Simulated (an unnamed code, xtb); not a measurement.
Isomers of C2H5ClZn in order of energy

3 gas-phase structures of C2H5ClZn, found in a search over its isomers (lower ones may exist). Each was relaxed with GFN2-xTB:

A. a singlet given by its coordinates
B. `ClC[CH2][ZnH]`, a singlet
C. `C[CH2][Zn][Cl]`, a singlet

A (Å):

```
atom    x (Å)    y (Å)    z (Å)
   C   0.8542   1.0578  -0.0147
   C  -0.4538   0.3306  -0.2250
  Cl  -1.3650   0.1950   1.2941
  Zn  -0.6896  -2.5061   0.4845
   H  -0.3006  -0.7581  -0.4981
   H  -1.0938   0.8349  -0.9473
   H   0.6860   2.0718   0.3427
   H   1.3932   1.1053  -0.9592
   H   1.4701   0.5310   0.7118
```

Close contacts (Å): C1–C2 1.51, C2–Cl3 1.78, Cl3–Zn4 2.90, C1–H7 1.09, C1–H8 1.09, C1–H9 1.09, C2–H5 1.13, C2–H6 1.09, Zn4–H5 2.04.

Problem. Make a reasoned guess at their ranking by r2SCAN-D4/def2-SVP single-point energy.

Solution. Calculated order at r2SCAN-D4/def2-SVP: C (0.0), A (185.2), B (189.2) kJ/mol. Less than 1 kcal/mol parts A and B, so the order within that pair means little.

Energies above the lowest of each column, in kJ/mol:

```
structure  GFN2-xTB  HF/STO-3G  r2SCAN-D4/def2-SVP
        C       0.0        0.0                 0.0
        A      62.4      373.4               185.2
        B     116.0      428.5               189.2
```

Every level run on C puts it lowest or level with the lowest. Some further structures that were screened fall inside this span and aren't listed. Flexible structures stand in one conformer each, not always the lowest. Frequencies (B3LYP-D3(BJ)/def2-SVP) were run for C alone.

Programs: unnamed code, xtb 6.7.1.

Wall times with 9 atoms in the input: unnamed code (10 runs), 1.5 s to 1.9 min each. They ran on 2 threads of Intel Xeon at 2.7 GHz. The times give a sense of scale. The hosts were shared, and the unnamed code was a development build.
